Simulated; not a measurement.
Species: BeH2, charge 0, multiplicity 3. SMILES of the parent species: [BeH2]
Geometry from a B3LYP-D3(BJ)/def2-TZVP optimisation:
```xyz
3

Be    -0.4005    -0.1824     0.0842
H      1.0134     0.0764     0.2170
H      0.5886     0.6533    -0.5538
```
Charge 0, spin multiplicity 3.

Q: Give the harmonic wavenumbers at B3LYP-D3(BJ)/def2-TZVP (finite differences of forces, unscaled).

A: 788, 1603, 1701 cm⁻¹. Zero-point energy 5.8 kcal/mol.

Q: From these and the geometry, give the ideal-gas thermochemistry at 298.15 K and 1 atm (rigid rotor, harmonic oscillator).

A: Point group C2v, rotational symmetry number 2. Rotational constants 905.6, 169.8, 143 GHz. S(trans) 33.15, S(rot) 11.98, S(vib) 0.23, S(elec, spin only) 2.18, S 47.5 cal/(mol K). H(298) - H(0) 2.42 kcal/mol; G - E(el) -5.9 kcal/mol.
